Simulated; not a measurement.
Ideal-gas functions of `O[SiH](Cl)[GeH2][Cl]` at 400 K and 1 bar, from a frequency run at PBE0-D4/def2-TZVP.

Molar mass 191.63 g/mol, point group C1 (symmetry number 1), electronic degeneracy 1, moments of inertia 224.246, 548.41, 596.814 u Å². Harmonic wavenumbers (cm⁻¹, unscaled): 29, 88, 111, 202, 271, 344, 381, 403, 429, 549, 623, 717, 749, 806, 856, 898, 950, 2151, 2171, 2263, 3854.

Use S(trans) = R[1.5 ln M + 2.5 ln T − 1.1517]; rotational temperatures θ = 24.2544 K / I; S(rot) = R[ln(√π/σ · √(T³/θAθBθC)) + 1.5]; for each mode x = 1.438777 ν̃/T, S = R[x/(eˣ − 1) − ln(1 − e⁻ˣ)] and H = RT x/(eˣ − 1); 1 cm⁻¹ = 0.0119627 kJ/mol; R = 8.31446 J/(mol·K).

Q: By hand: the entropy, in J/(mol·K).

A: Translation 180.5. Rotation: θ = 0.1082, 0.0442, 0.0406 K, giving 127.5. Vibration, mode by mode: 27.11, 17.91, 16.00, 11.15, 8.85, 7.05, 6.32, 5.92, 5.49, 3.89, 3.15, 2.42, 2.21, 1.88, 1.63, 1.44, 1.24, 0.03, 0.03, 0.02, 0.00, in all 123.7. Electronic 0.0. Sum 431.7 J/(mol·K).

Q: By hand: H − E and G − E in kJ/mol, counted from the electronic energy.

A: Zero-point energy ½ × 18845 × 0.0119627 = 112.7; thermal vibration 24.2; translation, rotation and pV give 4 RT = 13.3. H − E = 150.2 kJ/mol, and G − E = 150.2 − 400 × 431.7/1000 = -22.5 kJ/mol.

Vibration gives 29 % of the entropy, 61.0 J/(mol·K) of it from the modes under 150 cm⁻¹: soft modes count most, and the harmonic formula is weakest for them. The sum counts one conformer and one mirror image; others add a mixing term.

Wall times of runs on this molecule (9 atoms): PBE0-D4/def2-TZVP relaxation, 28 s; PBE0-D4/def2-TZVP vibrational analysis, 1.8 min. They ran on 4 threads of Intel Xeon Platinum 8488C. The hosts were shared, and the program was a development build.
